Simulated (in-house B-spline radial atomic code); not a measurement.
Configurations of Fr³⁺, with energies counted from [Xe] 4f14 5d10 6s2 (6p1/2)2 (6p3/2)2. Computed with an all-electron radial atomic-structure program (B-spline basis): Dirac-Hartree-Fock, average of each configuration as written, Fermi nucleus of rms radius 5.6951 fm. Energies include first-order Breit, QED and recoil terms.

Occupations are held fixed; configurations that lie above the ionisation limit could autoionise.

| configuration | E - E(ref) (eV) | highest orbital | its <r> (bohr) |
| --- | --- | --- | --- |
| [Xe] 4f14 5d10 6s2 (6p1/2)1 (6p3/2)3 | 5.1923 | 6p3/2 | 2.142 |
| [Xe] 4f14 5d10 6s1 (6p1/2)1 (6p3/2)3 (9g7/2)1 | 63.208 | 9g7/2 | 27.56 |
| [Xe] 4f14 (5d3/2)4 (5d5/2)5 6s2 (6p1/2)2 (6p3/2)2 10s1 | 85.409 | 10s1/2 | 14.24 |
| [Xe] 4f14 (5d3/2)4 (5d5/2)5 (5g9/2)1 6s2 (6p3/2)4 | 95.597 | 5g9/2 | 6.749 |
| [Kr] 4d10 4f14 5s2 (5p1/2)2 (5p3/2)3 5d10 6s2 (6p3/2)4 (7f5/2)1 | 186 | 7f5/2 | 9.084 |
| [Kr] (4d3/2)4 (4d5/2)5 4f14 5s2 5p6 5d10 6s2 (6p1/2)2 (6p3/2)2 7s1 | 584.59 | 7s1/2 | 3.665 |

Q: Order these further configurations by energy, lowest first.
A. [Kr] (4d3/2)3 (4d5/2)6 4f14 5s2 5p6 5d10 6s2 (6p1/2)1 (6p3/2)3 8s1
B. [Xe] 4f14 5d10 6s2 (6p1/2)1 (6p3/2)2 (8f7/2)1
C. [Xe] (4f5/2)5 (4f7/2)8 5d10 6s2 (6p3/2)4 7s1
D. [Xe] 4f14 5d10 6s2 (6p3/2)4
E. [Kr] (4d3/2)4 (4d5/2)5 4f14 5s2 5p6 5d10 6s2 (6p3/2)4 10s1

A: D (11.317 eV), B (39.462 eV), C (284.11 eV), E (615.19 eV), A (632.18 eV).

Q: How far above the reference does [Xe] (4f5/2)5 (4f7/2)8 5d10 (5f7/2)1 6s2 (6p1/2)1 (6p3/2)3 lie?

A: 278.47 eV; its least bound orbital is 5f7/2 with <r> = 1.907 bohr.

Q: How far above the reference does [Xe] 4f14 5d10 6s1 (6p1/2)2 (6p3/2)2 (8d5/2)1 lie?

A: 52.34 eV; its least bound orbital is 8d5/2 with <r> = 9.598 bohr.

Cost: 14 timed runs behind this took 2.2 to 5.4 s of wall time each (median 2.7 s), on one thread (processor not recorded).
